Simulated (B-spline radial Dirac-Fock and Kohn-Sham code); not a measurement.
## X-ray emission lines of Db⁸⁴⁺

System: dubnium as Db⁸⁴⁺, configuration [Ar] 3d3 (predicted ground configuration).

Input of the calculation (task.json; shells as n, l, electrons):

```json
{"items": [{
  "Z": 105,
  "q": 84,
  "cfg": [[1, 0, 2], [2, 0, 2], [2, 1, 6], [3, 0, 2], [3, 1, 6], [3, 2, 3]],
  "A": 268,
  "rrms": 5.9599,
  "do": ["binding"]
}]}
```

Command: `python xray_run.py task.json out`

These are calculated numbers from a radial atomic solver; the model is multi-electron Dirac-Fock with separately optimised hole states, Breit and Lamb-shift corrections added in first order. A line energy is the difference of two single-hole energies; the list is a selection of electric-dipole transitions between resolved j subshells. Correlation and solid-state effects are left out.

| line | energy (eV) | wavelength (Å) |
| --- | --- | --- |
| K-M3 | 155687.2 | 0.079637 |
| K-M2 | 153686.3 | 0.080674 |
| K-L3 | 137598.1 | 0.090106 |
| K-L2 | 130026.3 | 0.095353 |
| L1-M3 | 26613.0 | 0.46588 |
| L1-M2 | 24612.1 | 0.50375 |
| L2-M1 | 23261.9 | 0.53299 |
| L3-M1 | 15690.1 | 0.79021 |
